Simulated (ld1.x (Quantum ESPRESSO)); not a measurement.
**Plane-wave convergence, TM semilocal potential for curium (Cm)**

Cm (Z = 96), norm-conserving Troullier–Martins (semilocal form), made with ld1.x (Quantum ESPRESSO) 7.5 (BLYP, scalar-relativistic). Core [Xe] 4f14 5d10 5f7, reference 6s2 6p6 6d1 7s1 7p0 (charge +1). Waves: 6s (bound): rc 2.00 bohr; 6d (bound): rc 2.25 bohr; 6p (bound): rc 1.95 bohr. Local part: the p channel. Core correction: a·sin(br)/r model core inside 1.50 bohr.

Occupied shells without a wave of their own: 7s. They enter only through the test configuration that unscreens the potential, and ld1.x also counts them in the model core charge.

The pseudo-atom Hamiltonian at the reference potential is diagonalised in spherical Bessel functions j_l(qr) that vanish at 20 bohr, with q² up to the cutoff. All-electron valence levels (Ry): 6s -4.5802, 7s -0.7276, 6d -0.5704, 6p -2.3653, 7p -0.4028.

Q: How do the lowest levels (Ry) of each channel move with the cutoff, and are there ghosts?

A:

```json
{"cutoff (Ry)": "8", "s #1": "-4.3857", "s #2": "-0.7919", "s #3": "-0.2403", "d #1": "-0.5573", "d #2": "-0.1496", "p #1": "-2.2880", "p #2": "-0.3957", "p #3": "-0.1297", "Σ f·Δε (mRy)": "886.5"}
{"cutoff (Ry)": "12", "s #1": "-4.4766", "s #2": "-0.7937", "s #3": "-0.2411", "d #1": "-0.5693", "d #2": "-0.1515", "p #1": "-2.2982", "p #2": "-0.3992", "p #3": "-0.1309", "Σ f·Δε (mRy)": "629.5"}
{"cutoff (Ry)": "21", "s #1": "-4.5685", "s #2": "-0.8078", "s #3": "-0.2439", "d #1": "-0.5700", "d #2": "-0.1516", "p #1": "-2.3474", "p #2": "-0.4030", "p #3": "-0.1319", "Σ f·Δε (mRy)": "136.1"}
{"cutoff (Ry)": "30", "s #1": "-4.5704", "s #2": "-0.8110", "s #3": "-0.2448", "d #1": "-0.5704", "d #2": "-0.1516", "p #1": "-2.3627", "p #2": "-0.4051", "p #3": "-0.1325", "Σ f·Δε (mRy)": "36.7"}
{"cutoff (Ry)": "40", "s #1": "-4.5782", "s #2": "-0.8113", "s #3": "-0.2449", "d #1": "-0.5704", "d #2": "-0.1516", "p #1": "-2.3632", "p #2": "-0.4052", "p #3": "-0.1325", "Σ f·Δε (mRy)": "18.0"}
{"cutoff (Ry)": "50", "s #1": "-4.5798", "s #2": "-0.8118", "s #3": "-0.2450", "d #1": "-0.5704", "d #2": "-0.1516", "p #1": "-2.3647", "p #2": "-0.4053", "p #3": "-0.1325", "Σ f·Δε (mRy)": "4.5"}
{"cutoff (Ry)": "70", "s #1": "-4.5801", "s #2": "-0.8120", "s #3": "-0.2450", "d #1": "-0.5704", "d #2": "-0.1516", "p #1": "-2.3653", "p #2": "-0.4054", "p #3": "-0.1326", "Σ f·Δε (mRy)": "0.8"}
{"cutoff (Ry)": "90", "s #1": "-4.5802", "s #2": "-0.8121", "s #3": "-0.2450", "d #1": "-0.5704", "d #2": "-0.1516", "p #1": "-2.3653", "p #2": "-0.4054", "p #3": "-0.1326", "Σ f·Δε (mRy)": "0.1"}
{"cutoff (Ry)": "400", "s #1": "-4.5802", "s #2": "-0.8121", "s #3": "-0.2450", "d #1": "-0.5704", "d #2": "-0.1516", "p #1": "-2.3653", "p #2": "-0.4054", "p #3": "-0.1326", "Σ f·Δε (mRy)": "0.0"}
```

Result: no extra level below or beside the all-electron valence levels (s, d, p tested); the semilocal form is local in each channel, so this says nothing of the separable form that plane-wave codes build from it; 10 mRy is reached at 45 Ry and 1 mRy at 70 Ry.

The potential misses its own reference levels by up to 1.1 eV, so it is not fit for use. ld1.x takes every shell without a wave as core, so the model core holds the 7s electrons as well and exchange and correlation see them twice. This cancels in the reference configuration, but the file is broken for other ones, and its errors say nothing about a proper core correction. 1 of 7 tests not solved or not reliable.

The run behind this took 5.4 s on one thread (processor not recorded).
